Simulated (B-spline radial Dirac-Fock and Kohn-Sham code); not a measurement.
## Compton profile of Lr⁹⁺

System: lawrencium as Lr⁹⁺, configuration 1s2 2s2 2p6 3s2 3p6 3d10 4s2 4p6 4d10 4f14 5s2 5p6 5d10 5f8 6s2 6p6.

The run's input, task.json:

```json
{"items": [{
  "Z": 103,
  "q": 9,
  "cfg": [[1, 0, 2], [2, 0, 2], [2, 1, 6], [3, 0, 2], [3, 1, 6], [3, 2, 10], [4, 0, 2], [4, 1, 6], [4, 2, 10], [4, 3, 14], [5, 0, 2], [5, 1, 6], [5, 2, 10], [5, 3, 8], [6, 0, 2], [6, 1, 6]],
  "A": 266,
  "rrms": 5.9465,
  "do": ["scatter"],
  "s": [0.0, 0.05, 0.1, 0.15, 0.2, 0.25, 0.3, 0.35, 0.4, 0.45, 0.5, 0.6, 0.7, 0.8, 0.9, 1.0, 1.1, 1.2, 1.4, 1.6, 1.8, 2.0, 2.5, 3.0, 3.5, 4.0, 5.0, 6.0],
  "pz": [0, 0.1, 0.2, 0.3, 0.4, 0.5, 0.6, 0.8, 1.0, 1.2, 1.4, 1.6, 1.8, 2.0, 2.5, 3.0, 4.0, 5.0, 7.0, 10.0, 15.0, 20.0, 30.0, 40.0, 60.0, 100.0],
  "hv_scatter": [5000, 10000, 17479.3, 50000, 100000, 200000, 500000, 1000000]
}]}
```

Command: `python xray_run.py task.json out`

These are calculated numbers from a radial atomic solver; the model is the impulse approximation on configuration-average Dirac-Fock orbitals. pz is in atomic units of momentum; subshell profiles are per electron, for a selection of subshells; open shells are spread over both j values by their weights.

| pz | J total | J 4s1/2 | J 4d3/2 | J 4f7/2 | J 6p3/2 |
| --- | --- | --- | --- | --- | --- |
| 0 | 7.841 | 0.0948 | 0.0491 | 0.0390 | 0.288 |
| 0.2 | 7.813 | 0.0947 | 0.0491 | 0.0390 | 0.288 |
| 0.3 | 7.777 | 0.0944 | 0.0491 | 0.0390 | 0.288 |
| 0.4 | 7.725 | 0.0941 | 0.0491 | 0.0390 | 0.286 |
| 0.5 | 7.656 | 0.0937 | 0.0491 | 0.0390 | 0.283 |
| 0.6 | 7.568 | 0.0932 | 0.0491 | 0.0390 | 0.278 |
| 0.8 | 7.338 | 0.0919 | 0.0491 | 0.0390 | 0.260 |
| 1 | 7.045 | 0.0903 | 0.0491 | 0.0390 | 0.232 |
| 1.2 | 6.709 | 0.0883 | 0.0491 | 0.0390 | 0.195 |
| 1.4 | 6.358 | 0.0861 | 0.0491 | 0.0390 | 0.154 |
| 1.6 | 6.020 | 0.0835 | 0.0491 | 0.0390 | 0.115 |
| 1.8 | 5.713 | 0.0808 | 0.0491 | 0.0390 | 0.0823 |
| 2 | 5.443 | 0.0778 | 0.0490 | 0.0390 | 0.0572 |
| 2.5 | 4.900 | 0.0697 | 0.0490 | 0.0390 | 0.0270 |
| 3 | 4.427 | 0.0610 | 0.0488 | 0.0390 | 0.0226 |
| 4 | 3.461 | 0.0439 | 0.0479 | 0.0388 | 0.0183 |
| 5 | 2.669 | 0.0295 | 0.0457 | 0.0383 | 0.00815 |
| 7 | 1.867 | 0.0138 | 0.0368 | 0.0354 | 0.00260 |
| 10 | 1.250 | 0.0104 | 0.0186 | 0.0262 | 0.00152 |
| 15 | 0.6432 | 0.00639 | 0.00360 | 0.0107 | 0.000294 |
| 20 | 0.3734 | 0.00184 | 0.00211 | 0.00356 | 0.000225 |
| 30 | 0.1546 | 0.000999 | 0.00143 | 0.000371 | 2.99e-05 |
| 40 | 0.07631 | 0.000502 | 0.000525 | 4.65e-05 | 2.06e-05 |
| 60 | 0.02571 | 4.99e-05 | 5.95e-05 | 1.44e-06 | 9.77e-06 |
| 100 | 0.006501 | 2.76e-05 | 1.85e-06 | < 1e-6 | < 1e-6 |

J(0) = 7.841. The 6p3/2 subshell gives the largest part, 15 %.

Mean momentum ⟨p⟩ by subshell (a.u.): 1s1/2 142, 2s1/2 50.0, 2p1/2 64.2, 2p3/2 47.3, 3s1/2 24.1, 3p1/2 28.6, 3p3/2 23.6, 3d3/2 28.3, 3d5/2 27.0, 4s1/2 13.0, 4p1/2 14.7, 4p3/2 12.6, 4d3/2 14.3, 4d5/2 13.7, 4f5/2 15.3, 4f7/2 15.0, 5s1/2 6.86, 5p1/2 7.42, 5p3/2 6.46, 5d3/2 6.74, 5d5/2 6.48, 5f5/2 6.08, 5f7/2 5.96, 6s1/2 3.33, 6p1/2 3.50, 6p3/2 3.03.
